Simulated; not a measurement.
Input:

Input:
```yaml
crystal:
  periodic: [false, false, false]
  atoms:
    - {symbol: Se, position_ang: [-1.69319154, 0.06242990, -0.02419136]}
    - {symbol: C, position_ang: [-0.00077143, -0.22172457, 0.47130751]}
    - {symbol: Se, position_ang: [1.69332767, -0.02330204, -0.05898055]}
basis:
  gaussian:
    orbitals: 6-31G
total_charge: -1
magnetization: {spin_polarized: true, initial_magnetization: 1}
correlation: {method: ccsd_t, electrons: outside_noble_gas}
```

Task: What final total energy does it print?

Result: -4837.02238 Eh (CCSD(T)/6-31G). The basis has 63 functions.
